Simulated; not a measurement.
Reaction (formal exchange of groups at a B–C bond): `BCC(C)N` + `C=C(F)Cl` → `B/C=C(\F)Cl` + `CC(C)N`

Program: an electronic-structure code. Geometries: PBE0-D4/def2-TZVP. ΔE: electronic, gas phase. CCSD(T)/CBS adds triple-zeta CCSD(T) − MP2 to the extrapolated MP2 energy (def2 sets, frozen cores). DFT in def2-TZVPP. B3LYP here is the variant with VWN-RPA as its local correlation; programs differ in this. Each species was taken in one conformer, which may not be the lowest.

Is it downhill or uphill in electronic energy at CCSD(T)/CBS, and by how much? (Estimate.)

The calculation gave: Downhill: ΔE = -9.3 kcal/mol.

What do these levels give: r2SCAN-D4, B3LYP-D4, B3LYP, HF/def2-TZVPP, MP2/def2-TZVPP, HF/CBS(def2)? (An estimate is asked.)

The program gave: r2SCAN-D4 -11.2, B3LYP-D4 -10.6, B3LYP -11.0, HF/def2-TZVPP -10.0, MP2/def2-TZVPP -10.6, HF/CBS(def2) -9.9 kcal/mol.

Largest T1 diagnostic among the species: 0.012.

From PBE to PBE0 (25 % exact exchange), in def2-TZVPP and without D4, ΔE moves by +0.7 kcal/mol.

Wall-clock times of runs on species here: CCSD(T)/def2-TZVPP single point (4 runs), 21 s to 17 min each. They ran on 2 to 4 threads of Arm Neoverse V1 or Arm Neoverse V2 (where recorded). Some shared hosts; development build.
